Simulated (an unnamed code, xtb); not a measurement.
Two isomers of C4H9BSi

We compare a, `B[C@@H](C#C)[SiH2]C`, a singlet, with b, `B[Si](C)(C)C#C`, a singlet. Both are isolated molecules in the gas phase, relaxed with PBE0-D3(BJ)/def2-SVP; the shapes shown needn't be the lowest conformers.

a (Å):

```xyz
15

C     0.2473    0.6863   -0.5694
C     0.3842    0.4646   -1.9911
C     0.5186    0.2524   -3.1781
C     0.0743   -2.4133   -0.4799
B     1.1594    1.7356    0.1028
Si    0.8129   -0.9184    0.3692
H     2.1709    2.1117   -0.4375
H     0.8952    2.1133    1.2215
H    -0.8084    0.7645   -0.2520
H     0.6358    0.0884   -4.2328
H     2.3058   -0.9855    0.3701
H     0.3356   -0.8029    1.7799
H     0.4006   -3.3366    0.0227
H    -1.0250   -2.3710   -0.4529
H     0.3942   -2.4484   -1.5316
```

b (Å):

```xyz
15

C    -0.4171   -1.2870   -0.8911
C     0.3684    0.9629    1.0708
C    -2.4360    0.7916   -0.0358
C    -3.6101    0.9688    0.2352
B    -0.0901    1.6582   -2.0328
Si   -0.6538    0.5353   -0.4552
H     1.0786    1.6742   -2.3536
H    -0.8541    2.3089   -2.7059
H    -1.0260   -1.5771   -1.7603
H    -0.7210   -1.9146   -0.0387
H     0.6394   -1.4971   -1.1193
H     0.2291    2.0133    1.3674
H     0.0650    0.3277    1.9176
H     1.4391    0.7967    0.8753
H    -4.6470    1.1254    0.4740
```

**Question.** Estimate E(b) − E(a) at the level CCSD(T)/def2-SVP + ΔMP2/def2-TZVPP.

**Answer.** Not settled: CCSD(T)/def2-SVP + ΔMP2/def2-TZVPP gives E(b) − E(a) = −2.9 kcal/mol, but this leans on the basis-set step: CCSD(T) alone gives 0.0 kcal/mol.

Level by level:

```
                             level              geometry  E(b) − E(a) (kcal/mol)  departure from the last row (kcal/mol)  job, with rough time for the two
                          GFN2-xTB              GFN2-xTB                     +18.9                                   +21.8                      optimisation
                         HF/STO-3G              GFN2-xTB                      −8.2                                    −5.4               single point, 0.4 s
                r2SCAN-D4/def2-SVP              GFN2-xTB                      +1.3                                    +4.2               single point, 4.6 s
              PBE0-D3(BJ)/def2-SVP  PBE0-D3(BJ)/def2-SVP                      +0.8                                    +3.7                optimisation, 73 s
                       HF/def2-SVP  PBE0-D3(BJ)/def2-SVP                      −2.7                                    +0.2           part of the CCSD(T) run
                      MP2/def2-SVP  PBE0-D3(BJ)/def2-SVP                      +1.1                                    +4.0           part of the CCSD(T) run
                  CCSD(T)/def2-SVP  PBE0-D3(BJ)/def2-SVP                       0.0                                    +2.8                      single point
CCSD(T)/def2-SVP + ΔMP2/def2-TZVPP  PBE0-D3(BJ)/def2-SVP                      −2.9                                                        single point, 61 s
```

As drawn, b has 1 B–Si, 1 C–Si, 2 C–H in place of 1 C–B, 1 C–C, 2 Si–H.

GFN2-xTB, r2SCAN-D4/def2-SVP, PBE0-D3(BJ)/def2-SVP, MP2/def2-SVP put the two in the other order. CCSD(T)/def2-SVP finds them nearly level. The largest departure from CCSD(T)/def2-SVP + ΔMP2/def2-TZVPP is that of GFN2-xTB, 21.8 kcal/mol. The last row adds to CCSD(T) the change of the MP2 difference between the two basis sets, here −2.8 kcal/mol.

With thermal terms from frequencies at re-optimised GFN2-xTB minima (ideal gas, soft modes damped towards free rotors, one conformer each, 298.15 K, 1 atm): on the last row, ΔE + ΔZPE = −0.7, ΔH = 0.0, ΔG = −1.8 kcal/mol.

The correlated steps freeze 10 core orbitals. Mirror images aren't counted in ΔG. Codes used: unnamed code, xtb 6.7.1; the last row on 2 threads of Arm Neoverse V2 on a shared host.
